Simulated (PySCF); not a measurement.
## [Hf(NC)3]+ at several levels of theory

Computed with PySCF 2.14.0 (density fitting, no spin-orbit coupling) at the geometry relaxed with PBE0:

```xyz
7
[Hf(NC)3]+ (singlet)
Hf    0.0000    0.0000    0.6762
N     1.8366    0.0000   -0.0771
C     2.9293    0.0000   -0.5809
N    -0.9183    1.5906   -0.0771
C    -1.4647    2.5369   -0.5809
N    -0.9183   -1.5906   -0.0771
C    -1.4647   -2.5369   -0.5809
```

```csv
level,basis,state,HOMO (eV),gap (eV),charge on Hf1 (e),dipole about the centre of mass (D),largest force component (eV/Å)
PBE0,"Hf def2-SVP with ECP60, N def2-SVP, C def2-SVP",singlet,-13.87,4.38,1.61,5.31,0.01
PBE0,"Hf def2-TZVP with ECP60, N def2-TZVP, C def2-TZVP",singlet,-13.97,4.50,1.77,5.27,0.71
```

Charges are Mulliken's, which hang on the basis. The relaxation used the grid (50, 194), these runs (75, 302) or, all-electron (x2c bases, spin-free X2C Hamiltonian), (99, 590).

Problem. A further run in the first row's basis gives HOMO (eV) -15.37, gap (eV) 6.76, charge on Hf1 (e) 1.58, dipole about the centre of mass (D) 5.44, largest force component (eV/Å) 0.50. Which level was it?
A. CAM-B3LYP
B. HF

Solution. A. The others give HOMO -17.90 eV (HF).

In the first row's basis the gap widens with exact exchange: 4.4 eV for PBE0 (a fixed share); 6.8 to 11.5 eV for CAM-B3LYP, Hartree–Fock (rising or full at long range).

Cost: 4 timed runs behind this (inputs of 7 atoms) took 3.1 to 17 s of wall time each, on 2 threads of Arm Neoverse V1. The hosts were shared with other jobs, which can slow a run.
